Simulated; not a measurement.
All-electron atom: Pa LXXV in [Ne] 3s2 3p5 (the NIST ground configuration). All-electron calculation, scalar-relativistic Kohn-Sham, PBEsol, spin-polarised, spherical densities, finite nucleus; open shells are filled with parallel spins first (spin-orbit coupling, left out, can overturn this in heavy ions); Fermi nuclear charge, rms radius 5.6995 fm. Program: a radial shooting solver on a logarithmic mesh with Libxc functionals.

Unscreened Slater integrals over Kohn-Sham orbitals (hartree). They are taken over the spin-up orbitals. Empty in this configuration: 3d.

integral,value
"F0(3p,3p)",6.3045
"F2(3p,3p)",3.1332
"F0(3p,3s)",6.3156
"G1(3p,3s)",4.1039
"F0(3p,2p)",8.3539
"F2(3p,2p)",2.1702
"G0(3p,2p)",0.88073
"G2(3p,2p)",0.97499
"F0(3p,3d)",6.5920
"F2(3p,3d)",3.1548
"G1(3p,3d)",3.3110
"G3(3p,3d)",2.2371
"F0(3s,3s)",6.3426
"F0(3s,2p)",8.2726
"G1(3s,2p)",0.88478
"F0(3s,3d)",6.6229
"G2(3s,3d)",2.6867
"F0(2p,2p)",17.027
"F2(2p,2p)",8.0049
"F0(2p,3d)",8.9535
"F2(2p,3d)",2.7712
"G1(2p,3d)",2.6471
"G3(2p,3d)",1.5255
"F0(3d,3d)",7.1085
"F2(3d,3d)",3.6930
"F4(3d,3d)",2.3938

Derived for the open shells (J is the average intra-shell exchange parameter used in DFT+U). 3p: J = F2/5 = 0.6266 hartree.

The calculation behind this took 0.11 s (wall time) on one thread (processor not recorded).
